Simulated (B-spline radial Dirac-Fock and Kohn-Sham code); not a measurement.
What relativity does to the binding energies of Ac⁺

System: the Ac⁺ ion in the configuration [Rn] 7s2.

Both columns are ΔSCF binding energies of the configuration average from an atomic code on a B-spline grid: non-relativistic Hartree-Fock with a point nucleus, and Dirac-Fock with a finite nucleus and the Coulomb interaction alone, averaged over the two j levels with weights 2j+1.

| shell | Hartree-Fock (eV) | Dirac-Fock (eV) | shift (eV) | shift (%) |
| --- | --- | --- | --- | --- |
| 1s | 94335.9 | 107422.1 | +13086.27 | +13.87 |
| 2s | 16374.0 | 19956.5 | +3582.49 | +21.88 |
| 2p | 15796.2 | 17020.1 | +1223.92 | +7.75 |
| 3s | 4131.6 | 5043.4 | +911.77 | +22.07 |
| 3p | 3851.9 | 4197.1 | +345.20 | +8.96 |
| 3d | 3335.0 | 3302.1 | -32.88 | -0.99 |
| 4s | 1056.5 | 1295.8 | +239.33 | +22.65 |
| 4p | 928.2 | 1011.6 | +83.41 | +8.99 |
| 4d | 691.0 | 675.4 | -15.60 | -2.26 |
| 4f | 362.7 | 326.6 | -36.18 | -9.97 |
| 5s | 243.8 | 294.9 | +51.06 | +20.94 |
| 5p | 193.3 | 205.5 | +12.25 | +6.34 |
| 5d | 104.6 | 95.77 | -8.79 | -8.41 |
| 6s | 47.88 | 55.99 | +8.11 | +16.94 |
| 6p | 31.59 | 31.91 | +0.32 | +1.02 |
| 7s | 9.57 | 10.56 | +0.99 | +10.37 |

Relativity binds 1s, 2s, 2p, 3s, 3p, 4s, 4p, 5s, 5p, 6s, 6p, 7s more strongly, among those listed most of all 4s in relative terms, and 3d, 4d, 4f, 5d more weakly, because the contracted s and p shells screen the nucleus better.

Values without a named source are computed, but for edge energies of neutral atoms, which are taken from tables.
